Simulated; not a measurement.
Reactions of `CCC(C)F`.

Gas-phase electronic energies from the program, PBE0-D4/def2-TZVP geometries. CCSD(T)/CBS is the MP2 limit (def2-TZVPP, def2-QZVPP) plus CCSD(T) − MP2 in def2-TZVPP, frozen cores. This one scheme is used for every species. DFT in def2-TZVPP. def2 core potentials past Kr. For Br, Ge, Sn outer-core shells are correlated without core-valence functions, which leaves a few kJ/mol of doubt a bond. Scalar relativity is left out up to krypton. Each species was taken in one conformer, which may not be the lowest.

```
                                                            reaction  ωB97X-V (kJ/mol)  CCSD/CBS(def2) (kJ/mol)  PBE-D4 (kJ/mol)  CCSD(T)/CBS(def2) (kJ/mol)
                                       `CCC(C)F` + H₂ → `CCCC` + H–F               -69                      -85              -71                         -82
`CCC(C)F` + `C[NH][Al]([Cl])[Cl]` → `CC[N](C)[Al]([Cl])[Cl]` + `CCF`                41                       44               36                          42
                               `CCC(C)F` + `O=CO` → `CCOC=O` + `CCF`                45                       49               46                          49
                                  `CCC(C)F` + HBr → `CCC(C)Br` + H–F               -10                      -25              -19                         -30
                   `CCC(C)F` + `[SiH3]SCS` → `CSCS[SiH3]` + `CC(C)F`                -3                       -1               -8                          -3
             `CCC(C)F` + `F[SiH2]Cl` → `C[C@H](F)[Si@H](F)Cl` + `CC`                -5                       -2              -13                          -3
              `CCC(C)F` + `[CH3][Sn][OH]` → `C[O][Sn][CH3]` + `CCCF`                73                       77               69                          77
             `CCC(C)F` + `[SiH3][SiH2]S` → `CS[SiH2][SiH3]` + `CCCF`                30                       31               24                          30
                                  `CCC(C)F` + HBr → `CC(F)Br` + `CC`                24                       26               14                          25
              `CCC(C)F` + `C[S][Ge][SH]` → `C[S][Ge][S]C` + `CC(C)F`                11                       11                5                           8
```

Largest T1 diagnostic: 0.017, for `C[O][Sn][CH3]`.

Wall-clock times of runs on species here (2 to 15 atoms): PBE-D4/def2-TZVPP single point (25 runs), 0.1 to 15 s each on 2 to 4 threads, plus one NVIDIA H100 GPU for 3 of the runs; wB97X-V/def2-TZVPP single point (25 runs), 0.15 to 16 s each on 2 to 4 threads, plus one NVIDIA H100 GPU for 3 of the runs; PBE0-D4/def2-TZVP relaxation (25 runs), 0.15 to 59 s each on 2 to 4 threads, plus one NVIDIA H100 GPU for 5 of the runs; PBE0-D4/def2-TZVP vibrational analysis (20 runs), 0.15 s to 3.5 min each on 2 to 4 threads, plus one NVIDIA H100 GPU for 3 of the runs. They ran on various AMD EPYC, Arm Neoverse and Intel Xeon processors (where recorded). Some hosts and some GPUs were shared, so the times are rough. The program was a development build.
